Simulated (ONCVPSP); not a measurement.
How hard is this technetium ONCV potential?

| Quantity | Value |
| --- | --- |
| Element | technetium |
| Generator | ONCVPSP 4.0.1 |
| Type | optimised norm-conserving Vanderbilt (ONCV) |
| Functional | revPBE |
| Relativity | scalar-relativistic |
| Frozen core | [Kr] |
| Valence charge | 7 |
| Reference configuration | 4d5 5s2 |
| Partial waves | 5s: rc 2.40 bohr, ncon 4, nbas 7, qcut 2.6 1/bohr, 1 projector; p scattering state at 0.14 Ha: rc 2.25 bohr, ncon 4, nbas 7, qcut 2.9 1/bohr, 2 projectors, debl 3.6 Ha; 4d: rc 1.65 bohr, ncon 4, nbas 7, qcut 5 1/bohr, 2 projectors, debl 3.8 Ha |
| Local potential | polynomial inside 1.60 bohr (lpopt 5, dvloc0 3 Ha) |
| Core correction | none |

Question: For each optimised wave give the share of its norm inside rc, the residual kinetic energy above qcut (Ha) and the cutoffs (Ha) for errors of 10, 1, 0.1 and 0.01 mHa per electron.

Answer:

```csv
wave,norm inside rc,residual KE,10 mHa,1 mHa,0.1 mHa,0.01 mHa
5s,0.232,4.5e-04,1.9,3.0,6.6,19.4
p projector 1,0.178,1.6e-02,7.2,26.5,31.8,52.5
p projector 2,0.156,3.9e-01,38.0,44.5,67.9,not reached
4d,0.555,2.7e-02,15.4,53.6,64.2,85.4
d projector 2,0.130,1.0e-01,18.0,35.8,65.5,76.0
```

The occupied waves need 54 Ha and 64 Ha for 1 and 0.1 mHa. Note: ghosts flagged at negative energy: s at -23.6 eV; GHOST(+) flagged for p at 107.7 eV. A true bound ghost makes a file unfit for plane-wave use. 4 of 4 tests not solved or not reliable.

Timing: the ONCVPSP run behind this needed 3 s (wall time) on one thread (processor not recorded).
